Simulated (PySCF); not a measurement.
Hg(II) with different ligands

Computed with PySCF 2.14.0, PBE0, def2-SVP on the ligands, density fitting, scalar-relativistic core potentials, no spin-orbit coupling, vacuum. The metal has def2-SVP with ECP60. Each complex is relaxed within the symmetry of a template of the same shape. Distances are means of the shortest metal–ligand contacts, charges and spins Mulliken's; removal energies are rigid, with the ligand's formal charge and no counterpoise, so too large; for an anion taken off a cation in vacuum most of it is the attraction of opposite charges, and multiply charged cations can part far more cheaply with an electron moved from ligand to metal. Ligands: NCS thiocyanate bound by N.

```json
{"complex": "Hg(BH4)2", "point group": "C2", "M–first ligand (Å)": "1.815", "charge on M (e)": "0.47", "dipole (D)": "2.47", "HOMO–LUMO gap (eV)": "7.48", "removal of one first-named ligand (eV)": "9.15", "strongest infrared band, degenerate modes summed (cm⁻¹)": "–", "unstable modes (below −25 cm⁻¹)": "1 (soft)"}
{"complex": "HgBr2", "point group": "D∞h", "M–first ligand (Å)": "2.412", "charge on M (e)": "0.53", "dipole (D)": "0.00", "HOMO–LUMO gap (eV)": "5.70", "removal of one first-named ligand (eV)": "9.40", "strongest infrared band, degenerate modes summed (cm⁻¹)": "283", "unstable modes (below −25 cm⁻¹)": "0"}
{"complex": "Hg(OH)2", "point group": "C2", "M–first ligand (Å)": "1.962", "charge on M (e)": "0.60", "dipole (D)": "1.99", "HOMO–LUMO gap (eV)": "7.08", "removal of one first-named ligand (eV)": "12.34", "strongest infrared band, degenerate modes summed (cm⁻¹)": "3881", "unstable modes (below −25 cm⁻¹)": "0"}
{"complex": "HgCl2", "point group": "D∞h", "M–first ligand (Å)": "2.282", "charge on M (e)": "0.56", "dipole (D)": "0.00", "HOMO–LUMO gap (eV)": "6.33", "removal of one first-named ligand (eV)": "10.29", "strongest infrared band, degenerate modes summed (cm⁻¹)": "405", "unstable modes (below −25 cm⁻¹)": "0"}
{"complex": "Hg(CN)2", "point group": "D∞h", "M–first ligand (Å)": "2.017", "charge on M (e)": "0.70", "dipole (D)": "0.00", "HOMO–LUMO gap (eV)": "7.98", "removal of one first-named ligand (eV)": "10.49", "strongest infrared band, degenerate modes summed (cm⁻¹)": "465", "unstable modes (below −25 cm⁻¹)": "0"}
```

(1) A further member has point group C2v, M–first ligand (Å) 1.952, charge on M (e) 0.77, dipole (D) 0.52, HOMO–LUMO gap (eV) 5.17, removal of one first-named ligand (eV) 9.01, strongest infrared band, degenerate modes summed (cm⁻¹) 2153, unstable modes (below −25 cm⁻¹) 0. Which complex is it?

Members with unstable modes aren't minima as they stand: saddle points kept by symmetry or, where the modes are soft, flat surfaces and noise. One start shape was tried for each, so a minimum needn't be the lowest isomer.

## Answers

(1) Hg(NCS)2. This is one of several that fit.

Timing: 24 timed runs behind this (inputs of 3 to 11 atoms) took 0.3 s to 2.3 min of wall time each (median 14 s), on 2 threads of various AMD EPYC, Arm Neoverse and Intel Xeon processors. The hosts were shared with other jobs.
